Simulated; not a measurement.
All-electron atom: Mo3+ in [Kr] 4d3.

Calculated with a radial shooting solver on a logarithmic mesh with Libxc functionals: scalar-relativistic Kohn-Sham, PBE, spin-polarised, spherical densities, finite nucleus; open shells are filled with parallel spins first (spin-orbit coupling, left out, can overturn this in heavy ions); Fermi nuclear charge, rms radius 4.4091 fm.

Energy parts (eV):
total: -110119.788
kinetic: 113542.899
electron-nucleus: -264132.275
Hartree: 43805.712
exchange-correlation: -3336.123

Orbitals (lengths in bohr, moments of r in powers of bohr; r(90%) holds 90 % of the orbital's charge):
[
 {"orbital": "1s down", "occ.": "1", "eigenvalue (eV)": "-19854.64", "r(90%)": "0.0630"},
 {"orbital": "1s up", "occ.": "1", "eigenvalue (eV)": "-19854.62", "r(90%)": "0.0630"},
 {"orbital": "2s up", "occ.": "1", "eigenvalue (eV)": "-2832.565", "r(90%)": "0.237"},
 {"orbital": "2s down", "occ.": "1", "eigenvalue (eV)": "-2832.171", "r(90%)": "0.237"},
 {"orbital": "2p up", "occ.": "3", "eigenvalue (eV)": "-2535.712", "r(90%)": "0.218"},
 {"orbital": "2p down", "occ.": "3", "eigenvalue (eV)": "-2535.420", "r(90%)": "0.218"},
 {"orbital": "3s up", "occ.": "1", "eigenvalue (eV)": "-509.2481", "r(90%)": "0.634"},
 {"orbital": "3s down", "occ.": "1", "eigenvalue (eV)": "-509.0460", "r(90%)": "0.633"},
 {"orbital": "3p up", "occ.": "3", "eigenvalue (eV)": "-411.9846", "r(90%)": "0.651"},
 {"orbital": "3p down", "occ.": "3", "eigenvalue (eV)": "-411.7556", "r(90%)": "0.650"},
 {"orbital": "3d up", "occ.": "5", "eigenvalue (eV)": "-253.8112", "r(90%)": "0.664"},
 {"orbital": "3d down", "occ.": "5", "eigenvalue (eV)": "-253.4487", "r(90%)": "0.663"},
 {"orbital": "4s up", "occ.": "1", "eigenvalue (eV)": "-97.1743", "r(90%)": "1.60"},
 {"orbital": "4s down", "occ.": "1", "eigenvalue (eV)": "-94.9997", "r(90%)": "1.59"},
 {"orbital": "4p up", "occ.": "3", "eigenvalue (eV)": "-70.9926", "r(90%)": "1.79"},
 {"orbital": "4p down", "occ.": "3", "eigenvalue (eV)": "-68.6014", "r(90%)": "1.78"},
 {"orbital": "4d up", "occ.": "3", "eigenvalue (eV)": "-33.9455", "r(90%)": "2.47"},
 {"orbital": "4d down", "occ.": "0", "eigenvalue (eV)": "-31.3894", "r(90%)": "2.50"},
 {"orbital": "5s up", "occ.": "0", "eigenvalue (eV)": "-27.2975", "r(90%)": "3.83"},
 {"orbital": "5s down", "occ.": "0", "eigenvalue (eV)": "-25.4702", "r(90%)": "3.86"},
 {"orbital": "5p up", "occ.": "0", "eigenvalue (eV)": "-21.1415", "r(90%)": "4.43"}
]

The highest occupied level is 4d up at -33.946 eV. The density falls to 0.001 e/bohr^3 at r = 3.28 bohr. Summed over all electrons, <r^2> = 25.76 bohr^2, which gives a Langevin (diamagnetic) susceptibility term of -20.4 x 10^-6 cm^3/mol.

Cost: the calculation behind this needed 0.23 s on one thread (processor not recorded).
